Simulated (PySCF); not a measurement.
**Field gradients at the hydrogen positions**

Species: WCp(GeH3)(CO)3, C8H8GeO3W (singlet state).
Cartesian coordinates in Å at the PBE0-D3(BJ)/def2-SVP level; atoms count from 1:
```xyz
21
C8H8GeO3W angstrom
W     -0.4257    0.0046   -0.3370
C     -1.3549   -0.6948    1.6849
C     -1.3211    0.7372    1.6866
C      0.0425    1.1415    1.6804
C      0.8491   -0.0322    1.6770
C     -0.0133   -1.1645    1.6802
H     -2.2482   -1.3162    1.7157
H     -2.1841    1.3995    1.7224
H      0.4129    2.1655    1.6897
H      1.9378   -0.0593    1.6992
H      0.3033   -2.2065    1.6863
Ge     2.0352   -0.0073   -1.3872
H      2.7978   -1.2721   -0.9236
H      2.8262    1.2177   -0.8659
H      2.0874    0.0276   -2.9267
C     -0.1926    1.5883   -1.5165
O     -0.0575    2.5460   -2.1436
C     -2.1790    0.0219   -1.2844
O     -3.2082    0.0344   -1.7971
C     -0.2104   -1.5785   -1.5211
O     -0.0841   -2.5368   -2.1489
```

Level: PBE0/pcSseg-1 (pcSseg-2 on Ge, def2-TZVP on W) (PySCF, non-relativistic but for the core potentials past Kr); Q(2H) = 0.00286 b; rigid geometry, the same for H and D, with no vibrational averaging.

What are Vzz, η and χzz (234.96 MHz × Q × Vzz) at all hydrogens?

```json
{"atom": "H7", "bonded to": "C2", "bond length (Å)": "1.089", "Vzz (au)": "0.3116", "η": "0.06", "χzz (kHz)": "209"}
{"atom": "H8", "bonded to": "C3", "bond length (Å)": "1.088", "Vzz (au)": "0.3121", "η": "0.07", "χzz (kHz)": "210"}
{"atom": "H9", "bonded to": "C4", "bond length (Å)": "1.089", "Vzz (au)": "0.3103", "η": "0.06", "χzz (kHz)": "209"}
{"atom": "H10", "bonded to": "C5", "bond length (Å)": "1.089", "Vzz (au)": "0.3086", "η": "0.05", "χzz (kHz)": "207"}
{"atom": "H11", "bonded to": "C6", "bond length (Å)": "1.089", "Vzz (au)": "0.3102", "η": "0.06", "χzz (kHz)": "208"}
{"atom": "H13", "bonded to": "Ge12", "bond length (Å)": "1.548", "Vzz (au)": "0.1362", "η": "0.01", "χzz (kHz)": "92"}
{"atom": "H14", "bonded to": "Ge12", "bond length (Å)": "1.549", "Vzz (au)": "0.1360", "η": "0.01", "χzz (kHz)": "91"}
{"atom": "H15", "bonded to": "Ge12", "bond length (Å)": "1.541", "Vzz (au)": "0.1391", "η": "0.00", "χzz (kHz)": "93"}
```

Average by the element that carries the hydrogen.

on C: 209 kHz over 5 positions, mean bond length 1.089 Å; on Ge: 92 kHz over 3 positions, mean bond length 1.546 Å.

Give the 2H NMR doublet splittings at H10 for a magnetic field along the z, y and x axes of the gradient: 3χ/2, 3χ(1 + η)/4, 3χ(1 − η)/4.

With |χ| = 207.4 kHz and η = 0.047: 311, 163 and 148 kHz, to first order and without motion.

Isolated species at its PBE0-D3(BJ)/def2-SVP geometry, gas phase. Atoms past krypton carry effective core potentials; spin–orbit coupling is left out. The calculation is non-relativistic apart from the core potentials, for germanium too. The small basis limits the accuracy of the gradients.

These values come from a run that also computed NMR shieldings. On Intel Xeon at 2.80 GHz, 2 threads, no GPU, shared host, this took 1.7 min wall, 3.8 min CPU (grids of density and orbitals included) and 2.6 GiB of memory at its peak.
